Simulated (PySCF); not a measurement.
Input for PySCF:
```python
from pyscf import gto, scf, dft

mol = gto.M(
    atom='''
Br    1.88985705   -0.40657397   -0.16942869
C    -0.00000000    0.00000000    0.00000000
Br   -0.29724605    1.87434458   -0.40502511
Br   -0.58108731   -0.36980271    1.81415315
Br   -1.01152370   -1.09796790   -1.23969935
''',
    basis='pcseg-1',
    verbose=4,
)

mf = dft.RKS(mol)
mf.xc = 'tpss'
mf = mf.density_fit(auxbasis='def2-universal-jkfit')
mf.kernel()
mf.analyze()
```

Task: Give the total energy at the level DF-TPSS/pcseg-1 in PySCF.

Result: -10333.1353 Eh

Task: What is the computed dipole moment (DF-TPSS/pcseg-1)?

Result: 0.00 D

Task: Give the nuclear repulsion energy at the level DF-TPSS/pcseg-1.

Result: 1456.4761 Eh

Task: Predict the HOMO-LUMO gap from DF-TPSS/pcseg-1.

Result: 3.55 eV

Task: Predict the HOMO energy from DF-TPSS/pcseg-1.

Result: -7.13 eV

Task: Give the number of basis functions at the level DF-TPSS/pcseg-1.

Result: 122
